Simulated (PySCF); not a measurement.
# Vertical excitation energies

Compound: C₃H₁₀N₂SSi.
SMILES: `[SiH2](S)N[C@H](/C=N/[H])C`

Computed with TDDFT CAM-B3LYP/def2-SVPD, vertical, gas phase, core orbitals frozen in the response in PySCF 2.14.0, density-fitted response routines. The structure is a single GFN2-xTB conformer in the gas phase; no vibrational or solvent corrections. Torsions of this conformer, `[H]/[N:4]=[CH:3]/[C@H:2]([CH3:1])[NH:5][SiH2:6][SH:7]`: C1–C2–C3–N4 119°, C1–C2–N5–Si6 150°, C2–N5–Si6–S7 -51°, H–S7–Si6–N5 -55°.

| state | λ (nm) | E (eV) | f | main configurations (H = HOMO, L = LUMO) |
| --- | --- | --- | --- | --- |
| S1 | 231.2 | 5.36 | 0.0020 | H-2→L (73%) |
| S2 | 204.7 | 6.06 | 0.0030 | H→L (59%), H-1→L (18%), H-2→L (11%) |
| S3 | 200.0 | 6.20 | 0.027 | H-1→L+1 (34%), H→L+1 (27%), H-1→L+3 (12%) |
| S4 | 189.5 | 6.54 | 0.029 | H→L+2 (29%), H→L+1 (28%), H→L+3 (11%) |
| S5 | 186.7 | 6.64 | 0.018 | H-1→L+1 (36%), H-1→L+2 (18%), H-1→L+3 (9%) |
| S6 | 185.0 | 6.70 | 0.0072 | H→L+2 (27%), H→L+1 (18%), H-1→L+2 (11%) |
| S7 | 173.9 | 7.13 | 0.0054 | H-1→L (52%), H→L (23%) |
| S8 | 171.3 | 7.24 | 0.021 | H-2→L+2 (42%), H-2→L+1 (13%) |

Triplets, Tamm–Dancoff:

| state | E (eV) | λ (nm) | main configurations (H = HOMO, L = LUMO) |
| --- | --- | --- | --- |
| T1 | 4.58 | 270.6 | H-2→L (78%) |
| T2 | 5.34 | 232.4 | H-4→L (68%) |
| T3 | 5.79 | 214.2 | H-1→L+1 (33%), H→L+1 (22%), H-1→L+3 (12%) |

The lowest singlet lies at 5.36 eV (231 nm, ultraviolet) and is very weak; its leading configuration is HOMO-2→LUMO (73%). The strongest level in the table is S4 at 6.54 eV (189 nm, f = 0.029). Löwdin shares by element: HOMO nitrogen 39% or more, sulfur 25%, silicon 10%, carbon 5% or more (atoms not listed hold the other 21%); LUMO carbon 38% or more, nitrogen 30% or more, hydrogen 6% or more (atoms not listed hold the other 26%). Of the 8 states listed, 4 reach f = 0.01 and none stays under 0.0005. The listed states span 1.87 eV, and the widest gap between neighbours is 0.69 eV (S1 to S2). The oscillator strengths of these states sum to 0.112; summed over the whole spectrum of an exact calculation they would give the number of electrons, 72 (Thomas–Reiche–Kuhn). The window holds the lowest 8 singlets.

Cost: the TDDFT CAM-B3LYP/def2-SVPD run behind this (17 atoms in its input) took 2 min (wall time) on one thread of Arm Neoverse N1, with a peak memory of 1 GiB. The host was shared with other jobs, which can slow a run.
